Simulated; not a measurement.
Reaction (ligand exchange at a Ge–O bond): `CC[O][GeH]([CH3])[F]` + NH₃ → `[CH3][GeH]([NH2])[F]` + ethanol

Program: an electronic-structure code. Geometries: PBE0-D4/def2-TZVP. ΔE: electronic, gas phase. CBS: MP2 limit from def2 TZ/QZ plus the TZ coupled-cluster correction, frozen cores. This one scheme is used for every species. Functionals use def2-TZVPP. For Ge outer-core shells are correlated without core-valence functions, which leaves a few kJ/mol of doubt a bond. Scalar relativity is left out up to krypton. Each species was taken in one conformer, which may not be the lowest.

`CC[O][GeH]([CH3])[F]`:

Cartesian coordinates in Å:
```
C 0.723 2.519 -0.100
C 1.076 1.053 -0.070
O -0.114 0.297 0.071
Ge -0.070 -1.457 -0.085
C -1.862 -2.106 0.177
F 0.922 -2.054 1.222
H 0.211 2.806 0.820
H 0.064 2.739 -0.943
H 1.626 3.127 -0.198
H 1.602 0.773 -0.995
H 1.754 0.843 0.766
H 0.688 -1.860 -1.362
H -1.871 -3.196 0.188
H -2.237 -1.734 1.131
H -2.511 -1.749 -0.624
```

NH₃:

```xyz
4

N     0.118   -0.242   -0.084
H    -0.823   -0.383    0.261
H     0.646    0.194    0.662
H     0.060    0.431   -0.839
```

`[CH3][GeH]([NH2])[F]`:

```xyz
10

C    -1.402   -0.117    0.465
Ge    0.244   -0.351   -0.519
N     1.416    0.977   -0.117
F     0.874   -1.911   -0.012
H    -2.080   -0.945    0.259
H    -1.190   -0.098    1.535
H    -1.882    0.820    0.181
H     0.136   -0.455   -2.047
H     2.295    0.954   -0.612
H     1.590    1.128    0.867
```

`CCO`:

```xyz
9

C    -0.531    0.578   -0.467
C     0.046   -0.627    0.244
O     1.449   -0.557    0.392
H    -1.609    0.467   -0.608
H    -0.064    0.707   -1.446
H    -0.366    1.492    0.113
H    -0.141   -1.534   -0.337
H    -0.443   -0.762    1.219
H     1.659    0.236    0.891
```

| level | ΔE (eV) |
| --- | --- |
| PBE0-D4 | 0.25 |
| ωB97X-V | 0.28 |
| PBE0 | 0.22 |
| HF/def2-QZVPP | 0.29 |

Task: What does CCSD(T)/CBS give? (An estimate is asked.)

Result: the program gave: +0.29 eV. The listed levels differ from it by -0.04, -0.01, -0.07, 0.00 eV.

Largest T1 diagnostic among the species: 0.011.

The D4 term adds +0.04 eV with B3LYP and +0.03 eV with PBE0; it sums over pairs of atoms, weighted by their polarisabilities, and B3LYP, whose exchange is more repulsive, gets the larger term.

B3LYP here is the variant with VWN-RPA as its local correlation; programs differ in this.

CCSD(T)/CBS has its own doubt, a few kJ/mol and more with outer-core shells, so smaller differences from it don't rank the levels.

Wall times of runs on species here (4 to 15 atoms): PBE0-D4/def2-TZVPP single point (4 runs), 0.46 to 3.5 s each on 2 to 4 threads, plus one NVIDIA H100 GPU for one of the runs; CCSD(T)/def2-QZVPP single point, 10 s on 2 threads; PBE0-D4/def2-TZVP relaxation (4 runs), 2.4 to 24 s each on 2 to 4 threads, plus one NVIDIA H100 GPU for one of the runs; PBE0-D4/def2-TZVP vibrational analysis (3 runs), 7.5 s to 1.8 min each on 2 to 4 threads. They ran on AMD EPYC 7R13 or Arm Neoverse V1 (where recorded). Some hosts and some GPUs were shared, and the program was a development build.
